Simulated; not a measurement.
Values are calculated unless marked as measured or tabulated.
All-electron atom: the mercury ion Hg+ in [Kr] 4d10 4f14 5s2 5p5 5d10 6s1 5f1 (not the ground configuration).

Code: a radial shooting solver on a logarithmic mesh with Libxc functionals. Model: Dirac Kohn-Sham, exchange-only LDA, spin-unpolarised, spherical densities, finite nucleus; open shells fill j = l - 1/2 first; Fermi nuclear charge, rms radius 5.4648 fm.

Energy parts (hartree):
part                   energy
total             -19635.1332
kinetic            22636.6988
electron-nucleus  -49485.4031
Hartree             7567.1000
exchange            -353.5289

Orbitals (lengths in bohr, moments of r in powers of bohr):
| orbital | occ. | eigenvalue (hartree) | <1/r> |
|---|---|---|---|
| 1s1/2 | 2 | -3048.365 | 97.42 |
| 2s1/2 | 2 | -540.5316 | 24.00 |
| 2p1/2 | 2 | -518.9867 | 23.97 |
| 2p3/2 | 4 | -447.4908 | 19.41 |
| 3s1/2 | 2 | -128.8134 | 8.805 |
| 3p1/2 | 2 | -119.0411 | 8.725 |
| 3p3/2 | 4 | -103.2095 | 7.532 |
| 3d3/2 | 4 | -86.89681 | 7.434 |
| 3d5/2 | 6 | -83.50145 | 7.164 |
| 4s1/2 | 2 | -28.87708 | 3.734 |
| 4p1/2 | 2 | -24.68055 | 3.627 |
| 4p3/2 | 4 | -20.84846 | 3.211 |
| 4d3/2 | 4 | -13.95672 | 3.011 |
| 4d5/2 | 6 | -13.24205 | 2.916 |
| 5s1/2 | 2 | -5.06339 | 1.534 |
| 4f5/2 | 6 | -4.36155 | 2.555 |
| 4f7/2 | 8 | -4.20716 | 2.518 |
| 5p1/2 | 2 | -3.66311 | 1.411 |
| 5p3/2 | 3 | -2.97198 | 1.258 |
| 5d3/2 | 4 | -1.06435 | 0.9581 |
| 5d5/2 | 6 | -0.98792 | 0.9217 |
| 6s1/2 | 1 | -0.75951 | 0.5494 |
| 6p1/2 | 0 | -0.48254 | 0.4516 |
| 6p3/2 | 0 | -0.41663 | 0.4054 |
| 7s1/2 | 0 | -0.20987 | 0.2160 |
| 5f5/2 | 1 | -0.07495 | 0.1313 |
| 5f7/2 | 0 | -0.07493 | 0.1312 |

The highest occupied level is 5f5/2 at -2.040 eV. The configuration is held as typed, so some empty levels lie below it. The density falls to 0.001 e/bohr^3 at r = 3.76 bohr. Summed over all electrons, <r^2> = 134.5 bohr^2, which gives a Langevin (diamagnetic) susceptibility term of -107 x 10^-6 cm^3/mol.

Time and hardware: the run behind this needed 0.16 s of wall time on one thread of Arm Neoverse V2. The host was shared with other jobs, which can slow a run.
